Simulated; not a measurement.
Species: SSi28H36 (central Si replaced) (charge 0, multiplicity 1).

Level of theory: PBE-D3(BJ)/def2-SVP run with an electronic-structure code. No frequencies were computed at this level.

Input:
```yaml
crystal:
  periodic: [false, false, false]
  atoms:
    - { symbol: S, position_ang: [0.398874, -0.399244, 0.399534] }
    - { symbol: Si, position_ang: [-1.343924, -1.511997, 1.511275] }
    - { symbol: Si, position_ang: [-1.591302, 1.592359, -1.5902] }
    - { symbol: Si, position_ang: [1.511178, -1.511929, -1.343041] }
    - { symbol: Si, position_ang: [1.512067, 1.342926, 1.511872] }
    - { symbol: Si, position_ang: [-2.679837, -2.580868, -0.11546] }
    - { symbol: Si, position_ang: [-2.914688, 0.188488, -2.916474] }
    - { symbol: Si, position_ang: [-2.679013, 0.114912, 2.580818] }
    - { symbol: Si, position_ang: [-2.916659, 2.917053, -0.186695] }
    - { symbol: Si, position_ang: [-0.11453, -2.581204, -2.679627] }
    - { symbol: Si, position_ang: [0.117543, -2.834299, 2.832376] }
    - { symbol: Si, position_ang: [-0.18649, 2.917445, -2.913535] }
    - { symbol: Si, position_ang: [-0.113871, 2.679477, 2.579669] }
    - { symbol: Si, position_ang: [2.833002, -2.833526, 0.117954] }
    - { symbol: Si, position_ang: [2.580153, 0.113723, -2.680006] }
    - { symbol: Si, position_ang: [2.832218, -0.12006, 2.833441] }
    - { symbol: Si, position_ang: [2.5837, 2.677122, -0.114009] }
    - { symbol: Si, position_ang: [-4.063742, -1.33247, -1.549261] }
    - { symbol: Si, position_ang: [-4.064249, 1.549986, 1.335455] }
    - { symbol: Si, position_ang: [-1.474912, -4.041945, -1.475302] }
    - { symbol: Si, position_ang: [-1.54778, -1.33424, -4.064121] }
    - { symbol: Si, position_ang: [-1.47218, 1.473519, 4.041443] }
    - { symbol: Si, position_ang: [-1.549159, 4.064672, 1.335028] }
    - { symbol: Si, position_ang: [1.553517, -4.200636, 1.552602] }
    - { symbol: Si, position_ang: [1.554059, -1.556964, 4.199918] }
    - { symbol: Si, position_ang: [1.335254, 1.550851, -4.063231] }
    - { symbol: Si, position_ang: [1.337167, 4.063785, -1.546012] }
    - { symbol: Si, position_ang: [4.199348, -1.555904, 1.555116] }
    - { symbol: Si, position_ang: [4.043056, 1.471071, -1.474814] }
    - { symbol: H, position_ang: [-3.463189, -3.348726, 0.888098] }
    - { symbol: H, position_ang: [-3.94572, 0.513962, -3.94702] }
    - { symbol: H, position_ang: [-3.462158, -0.888576, 3.348994] }
    - { symbol: H, position_ang: [-3.947788, 3.947347, -0.512593] }
    - { symbol: H, position_ang: [0.888264, -3.350251, -3.462776] }
    - { symbol: H, position_ang: [-0.785164, -3.66495, 3.66259] }
    - { symbol: H, position_ang: [-0.510517, 3.949894, -3.943125] }
    - { symbol: H, position_ang: [0.8895, 3.462529, 3.348092] }
    - { symbol: H, position_ang: [3.664163, -3.664678, -0.783413] }
    - { symbol: H, position_ang: [3.347618, -0.889215, -3.464553] }
    - { symbol: H, position_ang: [3.662403, 0.781624, 3.665246] }
    - { symbol: H, position_ang: [3.352874, 3.458555, 0.890015] }
    - { symbol: H, position_ang: [-4.747301, -2.3876, -2.326716] }
    - { symbol: H, position_ang: [-5.180853, -0.757263, -0.790678] }
    - { symbol: H, position_ang: [-5.184139, 0.793354, 0.763084] }
    - { symbol: H, position_ang: [-4.743785, 2.328812, 2.392251] }
    - { symbol: H, position_ang: [-2.387065, -4.750923, -2.386792] }
    - { symbol: H, position_ang: [-0.792871, -5.14831, -0.791831] }
    - { symbol: H, position_ang: [-2.326686, -2.388782, -4.746959] }
    - { symbol: H, position_ang: [-0.789782, -0.759331, -5.181776] }
    - { symbol: H, position_ang: [-2.38284, 2.383783, 4.753797] }
    - { symbol: H, position_ang: [-0.787376, 0.788528, 5.145173] }
    - { symbol: H, position_ang: [-2.327581, 4.74512, 2.391519] }
    - { symbol: H, position_ang: [-0.792782, 5.183963, 0.76117] }
    - { symbol: H, position_ang: [0.860807, -5.29402, 0.860442] }
    - { symbol: H, position_ang: [2.461796, -4.923933, 2.462605] }
    - { symbol: H, position_ang: [0.863056, -0.867048, 5.295791] }
    - { symbol: H, position_ang: [2.463901, -2.467911, 4.920126] }
    - { symbol: H, position_ang: [0.759899, 0.795284, -5.182297] }
    - { symbol: H, position_ang: [2.39149, 2.329147, -4.744179] }
    - { symbol: H, position_ang: [0.76384, 5.181124, -0.786355] }
    - { symbol: H, position_ang: [2.392764, 4.746096, -2.323945] }
    - { symbol: H, position_ang: [4.9213, -2.46569, 2.464671] }
    - { symbol: H, position_ang: [5.293587, -0.863475, 0.864046] }
    - { symbol: H, position_ang: [5.148323, 0.786424, -0.792164] }
    - { symbol: H, position_ang: [4.753611, 2.382835, -2.385447] }
basis:
  gaussian: { orbitals: def2-svp }
hamiltonian:
  xc: pbe
  dispersion: d3bj
relax:
  max_steps: 150
  f_tol: 0.02
scf:
  lower_state_search: light
```

Output:

```
[...]
relax step  36: F+E_penalty+E_count = -231817.10571795 eV  Δ(F+E_penalty+E_count) = -1.457e-2 eV  max|allowed force component| = 2.738e-2 eV/Å  Δτ_max = 0.0601 Å  (34 SCF iters, accepted)
these checks for a lower state are left out or cut short: starts, cluster_reference, orbital_swaps, neighbouring_geometries, increment
7781 factors; their error is unknown
mean field -231811.78860850 eV, -8518.9261036887 hartree, gradient 9.2e-6 eV, S^2 0.000000; 0 other end points of the search recorded, 0 dependent functions left out
reference -231811.78870577 eV, -8518.9261072632 hartree; 222, 222 occupied and 480, 480 virtual orbitals, 7781 factors
relax step  37: F+E_penalty+E_count = -231817.11041318 eV  Δ(F+E_penalty+E_count) = -4.695e-3 eV  max|allowed force component| = 5.021e-2 eV/Å  Δτ_max = 0.0825 Å  (34 SCF iters, accepted)
these checks for a lower state are left out or cut short: starts, cluster_reference, orbital_swaps, neighbouring_geometries, increment
7781 factors; their error is unknown
mean field evaluation 288: about -231811.7954 eV, gradient 3.9e-4 eV
mean field -231811.79540799 eV, -8518.9263535652 hartree, gradient 2.7e-5 eV, S^2 0.000000; 0 other end points of the search recorded, 0 dependent functions left out
reference -231811.79550536 eV, -8518.9263571437 hartree; 222, 222 occupied and 480, 480 virtual orbitals, 7781 factors
relax step  38: F+E_penalty+E_count = -231817.11429507 eV  Δ(F+E_penalty+E_count) = -3.882e-3 eV  max|allowed force component| = 4.311e-2 eV/Å  Δτ_max = 0.0663 Å  (33 SCF iters, accepted)
these checks for a lower state are left out or cut short: starts, cluster_reference, orbital_swaps, neighbouring_geometries, increment
7781 factors; their error is unknown
mean field -231811.80020821 eV, -8518.9265299702 hartree, gradient 2.1e-5 eV, S^2 0.000000; 0 other end points of the search recorded, 0 dependent functions left out
reference -231811.80030553 eV, -8518.9265335465 hartree; 222, 222 occupied and 480, 480 virtual orbitals, 7781 factors
relax step  39: F+E_penalty+E_count = -231817.11828415 eV  Δ(F+E_penalty+E_count) = -3.989e-3 eV  max|allowed force component| = 7.706e-2 eV/Å  Δτ_max = 0.1366 Å  (34 SCF iters, accepted)
these checks for a lower state are left out or cut short: starts, cluster_reference, orbital_swaps, neighbouring_geometries, increment
7781 factors; their error is unknown
mean field -231811.79991600 eV, -8518.9265192317 hartree, gradient 2.4e-5 eV, S^2 0.000000; 0 other end points of the search recorded, 0 dependent functions left out
reference -231811.80001331 eV, -8518.9265228077 hartree; 222, 222 occupied and 480, 480 virtual orbitals, 7781 factors
relax step  40: F+E_penalty+E_count = -231817.12133691 eV  Δ(F+E_penalty+E_count) = -3.053e-3 eV  max|allowed force component| = 6.299e-2 eV/Å  Δτ_max = 0.0247 Å  (35 SCF iters, accepted)
these checks for a lower state are left out or cut short: starts, cluster_reference, orbital_swaps, neighbouring_geometries, increment
7781 factors; their error is unknown
mean field -231811.79345842 eV, -8518.9262819197 hartree, gradient 2.5e-5 eV, S^2 0.000000; 0 other end points of the search recorded, 0 dependent functions left out
reference -231811.79355559 eV, -8518.9262854909 hartree; 222, 222 occupied and 480, 480 virtual orbitals, 7781 factors
relax step  41: F+E_penalty+E_count = -231817.12504950 eV  Δ(F+E_penalty+E_count) = -3.713e-3 eV  max|allowed force component| = 6.931e-2 eV/Å  Δτ_max = 0.0532 Å  (34 SCF iters, accepted)
these checks for a lower state are left out or cut short: starts, cluster_reference, orbital_swaps, neighbouring_geometries, increment
7781 factors; their error is unknown
mean field -231811.78995159 eV, -8518.9261530462 hartree, gradient 2.6e-5 eV, S^2 0.000000; 0 other end points of the search recorded, 0 dependent functions left out
reference -231811.79004866 eV, -8518.9261566133 hartree; 222, 222 occupied and 480, 480 virtual orbitals, 7781 factors
relax step  42: F+E_penalty+E_count = -231817.12775206 eV  Δ(F+E_penalty+E_count) = -2.703e-3 eV  max|allowed force component| = 6.647e-2 eV/Å  Δτ_max = 0.0733 Å  (33 SCF iters, accepted)
these checks for a lower state are left out or cut short: starts, cluster_reference, orbital_swaps, neighbouring_geometries, increment
7781 factors; their error is unknown
mean field evaluation 320: about -231812.6525 eV, gradient 3.1e0 eV
mean field -231811.78591980 eV, -8518.9260048806 hartree, gradient 2.4e-5 eV, S^2 0.000000; 0 other end points of the search recorded, 0 dependent functions left out
reference -231811.78601674 eV, -8518.9260084432 hartree; 222, 222 occupied and 480, 480 virtual orbitals, 7781 factors
relax step  43: F+E_penalty+E_count = -231817.12926682 eV  Δ(F+E_penalty+E_count) = -1.515e-3 eV  max|allowed force component| = 6.942e-2 eV/Å  Δτ_max = 0.0457 Å  (34 SCF iters, accepted)
these checks for a lower state are left out or cut short: starts, cluster_reference, orbital_swaps, neighbouring_geometries, increment
7781 factors; their error is unknown
mean field -231811.78274477 eV, -8518.9258882003 hartree, gradient 2.2e-5 eV, S^2 0.000000; 0 other end points of the search recorded, 0 dependent functions left out
reference -231811.78284164 eV, -8518.9258917606 hartree; 222, 222 occupied and 480, 480 virtual orbitals, 7781 factors
relax step  44: F+E_penalty+E_count = -231817.13054827 eV  Δ(F+E_penalty+E_count) = -1.281e-3 eV  max|allowed force component| = 3.061e-2 eV/Å  Δτ_max = 0.0219 Å  (35 SCF iters, accepted)
these checks for a lower state are left out or cut short: starts, cluster_reference, orbital_swaps, neighbouring_geometries, increment
7781 factors; their error is unknown
mean field -231811.78246445 eV, -8518.9258778987 hartree, gradient 1.8e-5 eV, S^2 0.000000; 0 other end points of the search recorded, 0 dependent functions left out
reference -231811.78256131 eV, -8518.9258814583 hartree; 222, 222 occupied and 480, 480 virtual orbitals, 7781 factors
relax step  45: F+E_penalty+E_count = -231817.13097258 eV  Δ(F+E_penalty+E_count) = -4.243e-4 eV  max|allowed force component| = 2.377e-2 eV/Å  Δτ_max = 0.0078 Å  (28 SCF iters, accepted)
these checks for a lower state are left out or cut short: starts, cluster_reference, orbital_swaps, neighbouring_geometries, increment
7781 factors; their error is unknown
mean field -231811.78224589 eV, -8518.9258698669 hartree, gradient 8.7e-6 eV, S^2 0.000000; 0 other end points of the search recorded, 0 dependent functions left out
reference -231811.78234274 eV, -8518.9258734260 hartree; 222, 222 occupied and 480, 480 virtual orbitals, 7781 factors
relax step  46: F+E_penalty+E_count = -231817.13118230 eV  Δ(F+E_penalty+E_count) = -2.097e-4 eV  max|allowed force component| = 1.571e-2 eV/Å  Δτ_max = 0.0057 Å  (28 SCF iters, accepted)
7781 factors; their error is unknown
mean field evaluation 352: about -231812.6149 eV, gradient 3.5e0 eV
mean field -231811.78224589 eV, -8518.9258698669 hartree, gradient 8.7e-6 eV, S^2 0.000000; 1 other end points of the search recorded, 0 dependent functions left out
reference -231811.78234274 eV, -8518.9258734260 hartree; 222, 222 occupied and 480, 480 virtual orbitals, 7781 factors
Total energy: -231817.13127915 eV, -8519.1224432137 hartree
Atom 0 at     1.032509    -0.016153    -0.013582 Å, force     0.010541     0.009347     0.010652 eV/Å
Atom 1 at    -1.737673    -0.847068     0.873419 Å, force     0.003358     0.005571    -0.001643 eV/Å
Atom 2 at    -1.737402     0.868983    -0.875647 Å, force     0.001048    -0.004042    -0.001912 eV/Å
Atom 3 at     1.996093    -1.387369    -1.413634 Å, force    -0.006964     0.009443     0.010694 eV/Å
Atom 4 at     1.971777     1.358582     1.401944 Å, force    -0.008625    -0.015707    -0.013620 eV/Å
Atom 5 at    -2.749166    -2.747290    -0.099578 Å, force     0.001262    -0.008175     0.004415 eV/Å
Atom 6 at    -3.177457    -0.126470    -2.465860 Å, force    -0.002083    -0.000170     0.000014 eV/Å
Atom 7 at    -3.205017     0.130787     2.449734 Å, force    -0.005196    -0.005391    -0.000955 eV/Å
Atom 8 at    -2.767400     2.762800     0.089991 Å, force    -0.001556     0.000531    -0.002293 eV/Å
Atom 9 at     0.148056    -2.295740    -2.668835 Å, force    -0.000149    -0.002013    -0.002468 eV/Å
Atom 10 at    -0.180440    -1.925069     2.337593 Å, force    -0.006873    -0.003134    -0.005085 eV/Å
Atom 11 at    -0.166831     1.940836    -2.329011 Å, force    -0.000297     0.006850     0.002075 eV/Å
Atom 12 at     0.123128     2.275183     2.652967 Å, force     0.003156     0.000986     0.000493 eV/Å
Atom 13 at     2.912013    -2.932059     0.090575 Å, force     0.000535     0.004899    -0.002252 eV/Å
Atom 14 at     3.270593     0.085099    -2.716478 Å, force     0.000602     0.000755    -0.002244 eV/Å
Atom 15 at     3.252510    -0.093275     2.721861 Å, force     0.004451    -0.001895    -0.005595 eV/Å
Atom 16 at     2.914615     2.913086    -0.073996 Å, force     0.001451     0.002913    -0.002375 eV/Å
Atom 17 at    -4.454206    -1.790917    -1.404814 Å, force    -0.003151    -0.000145    -0.005794 eV/Å
Atom 18 at    -4.475343     1.797553     1.385560 Å, force    -0.003761     0.002534    -0.000721 eV/Å
Atom 19 at    -1.294925    -3.848872    -1.607227 Å, force     0.001405    -0.002135    -0.001952 eV/Å
Atom 20 at    -1.601198    -1.191434    -3.871043 Å, force    -0.004908     0.000383    -0.003477 eV/Å
Atom 21 at    -1.632847     1.188564     3.862245 Å, force     0.005235     0.001883     0.000741 eV/Å
Atom 22 at    -1.306603     3.847857     1.601927 Å, force     0.000889     0.006221     0.003304 eV/Å
Atom 23 at     1.163904    -3.682714     1.484006 Å, force    -0.000565    -0.002270     0.004932 eV/Å
Atom 24 at     1.470562    -1.119174     3.855185 Å, force     0.001371    -0.004023     0.008525 eV/Å
Atom 25 at     1.488593     1.127289    -3.839344 Å, force     0.005868     0.002408    -0.001113 eV/Å
Atom 26 at     1.183319     3.692030    -1.471074 Å, force    -0.000680     0.001454    -0.008403 eV/Å
Atom 27 at     4.411762    -1.691743     1.430083 Å, force     0.005104    -0.000554     0.000852 eV/Å
Atom 28 at     4.421731     1.679273    -1.411473 Å, force     0.003675     0.001768     0.001580 eV/Å
Atom 29 at    -3.231079    -3.693011     0.973660 Å, force     0.000623     0.002058    -0.003491 eV/Å
Atom 30 at    -3.958730     0.876047    -3.280322 Å, force    -0.000242    -0.001318     0.002905 eV/Å
Atom 31 at    -3.992310    -0.876934     3.251558 Å, force     0.000111     0.001184     0.000130 eV/Å
Atom 32 at    -3.248367     3.713151    -0.979056 Å, force     0.001340     0.000257    -0.001022 eV/Å
Atom 33 at     0.900326    -3.085484    -3.722883 Å, force     0.000418    -0.000619    -0.000108 eV/Å
Atom 34 at    -1.144229    -2.660959     3.259205 Å, force    -0.000437    -0.000833     0.002084 eV/Å
Atom 35 at    -1.120871     2.681761    -3.257008 Å, force    -0.001263    -0.000081    -0.000432 eV/Å
Atom 36 at     0.889150     3.056840     3.703497 Å, force    -0.001219     0.000437     0.001174 eV/Å
Atom 37 at     3.632689    -4.074781    -0.583990 Å, force     0.003155    -0.006100    -0.002954 eV/Å
Atom 38 at     4.190586    -0.612242    -3.689654 Å, force     0.001260    -0.000526     0.000371 eV/Å
Atom 39 at     4.170372     0.624878     3.681207 Å, force     0.003687     0.002896     0.004653 eV/Å
Atom 40 at     3.634874     4.040323     0.627322 Å, force     0.001234     0.000926    -0.000160 eV/Å
Atom 41 at    -5.064993    -2.751505    -2.393279 Å, force     0.000255    -0.000449     0.001284 eV/Å
Atom 42 at    -5.540583    -1.201516    -0.542133 Å, force    -0.000402     0.000403     0.000711 eV/Å
Atom 43 at    -5.554707     1.208853     0.513346 Å, force     0.000654     0.000653     0.000321 eV/Å
Atom 44 at    -5.095841     2.754296     2.371856 Å, force     0.001807    -0.000680    -0.001073 eV/Å
Atom 45 at    -2.141772    -4.362749    -2.749236 Å, force     0.000593     0.000108    -0.000419 eV/Å
Atom 46 at    -0.601839    -5.040194    -1.008174 Å, force    -0.000037     0.001822    -0.001062 eV/Å
Atom 47 at    -2.239465    -2.352055    -4.599911 Å, force     0.001721     0.001936     0.001241 eV/Å
Atom 48 at    -1.140232    -0.213918    -4.915804 Å, force    -0.001930    -0.001957     0.002628 eV/Å
Atom 49 at    -2.260487     2.353614     4.591887 Å, force    -0.002797     0.003664     0.003642 eV/Å
Atom 50 at    -1.175392     0.207509     4.904787 Å, force    -0.000304    -0.003999     0.002208 eV/Å
Atom 51 at    -2.144476     4.365556     2.748752 Å, force    -0.001071    -0.000447    -0.000574 eV/Å
Atom 52 at    -0.602214     5.033984     1.006044 Å, force    -0.000651    -0.000389     0.001145 eV/Å
Atom 53 at     0.386681    -4.782245     0.817997 Å, force    -0.001281    -0.000638     0.000282 eV/Å
Atom 54 at     1.826093    -4.290830     2.698722 Å, force    -0.000251     0.000238     0.000040 eV/Å
Atom 55 at     1.007389    -0.159042     4.915058 Å, force    -0.001773     0.001549     0.000425 eV/Å
Atom 56 at     1.939229    -2.374038     4.553147 Å, force    -0.000733     0.000449     0.000294 eV/Å
Atom 57 at     1.023962     0.183266    -4.912793 Å, force    -0.000926    -0.002017    -0.000265 eV/Å
Atom 58 at     1.971982     2.384695    -4.523024 Å, force    -0.001660    -0.000967    -0.000184 eV/Å
Atom 59 at     0.411658     4.792577    -0.799983 Å, force    -0.000116    -0.002369    -0.001994 eV/Å
Atom 60 at     1.851037     4.300823    -2.682338 Å, force    -0.001640    -0.000916     0.002413 eV/Å
Atom 61 at     5.074285    -2.636868     2.403786 Å, force    -0.000907    -0.000943    -0.000131 eV/Å
Atom 62 at     5.489772    -1.058617     0.588979 Å, force    -0.001669    -0.000739    -0.000278 eV/Å
Atom 63 at     5.497569     1.047182    -0.567031 Å, force    -0.000330    -0.001771    -0.000432 eV/Å
Atom 64 at     5.085672     2.628862    -2.379877 Å, force    -0.000364     0.000890     0.000253 eV/Å
Dipole moment:     0.265876    -0.002917     0.000775 e Å
```

Cost: about 2.2 core-hours (a rough figure).
